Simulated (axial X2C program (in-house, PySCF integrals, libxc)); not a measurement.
**FrO: cheaper levels and CCSD(T), 2c**

Computed with an in-house all-electron X2C program for linear molecules (integrals from PySCF). Two-component (2c) means X2C with spin–orbit coupling and atomic mean-field two-electron Coulomb and Gaunt terms. Basis: Fr dyall-cv3z [16s18p12d6f1g], O dyall-av3z [7s6p3d2f] (cores contracted in-house); Gaussian nuclei, density fitting, unrestricted open shells. Masses: Fr 223.020 u, O 15.995 u.

State: Ω = 1/2 (⟨Sz⟩ = 0.50, ⟨Lz⟩ = 0.00 at HF); fragments Fr + O.

```csv
level,Re (Å),ωe (cm⁻¹),De (eV)
PBE0,2.334,352.7,2.97
HF,2.466,332.5,1.08
MP2,2.378,344.6,2.95
CCSD,2.385,344.4,2.74
PBEsol,2.265,370.8,3.50
```

Correlated methods: 15 electrons correlated (number of frozen shells: Fr 5 s, 4 p, 3 d, 1 f; O 1 s), 295 virtual spin orbitals or spinors in MP2, 90 natural virtuals in coupled cluster.

CCSD(T), same Hamiltonian and basis:

Re = 2.378 Å, ωe = 344.7 cm⁻¹, De = 2.82 eV; T1 = 0.013 (Lee–Taylor normalisation).

Q: Give the differences from CCSD(T) in the columns below.

A: 

| level | ΔRe (Å) | Δωe (cm⁻¹) | ΔDe (eV) |
| --- | --- | --- | --- |
| PBE0 | -0.044 | 8 | 0.15 |
| HF | 0.088 | -12 | -1.74 |
| MP2 | 0.000 | 0 | 0.13 |
| CCSD | 0.007 | 0 | -0.08 |
| PBEsol | -0.113 | 26 | 0.68 |

One determinant describes the state; a PBE0 search over occupations chose it and may have missed a lower one. De is counted from the lowest determinant-based energies of the atoms at the same level, without counterpoise correction. Density functionals use the spin component along the axis (collinear). Coupled cluster ran in a truncated set of natural virtual spinors; the MP2 energy of the rest was added. (T) has no such correction and the atoms are truncated less, which lowers De at CCSD(T) by a hundredth of an eV or more. The 2c atoms are single determinants rather than J levels; their spin–orbit lowering is only partly caught, and De is too large by that part. This holds for PBE0, PBEsol. Other states lie close and PBE0, whose exact exchange favours high spin, may order them wrongly; the determinant shown need not be the ground state. The nearest other 2c determinant of the search, Ω = 3/2, lies 0.42 eV up at the distance of the search. The functionals have no current-density term, which raises determinants with orbital currents, atoms included.

Time and hardware: 5 timed runs behind this (inputs of 2 atoms) needed 3.2 to 69 s of wall time each (median 11 s), on one thread of Arm Neoverse V1. The hosts were shared, so the times are rough.
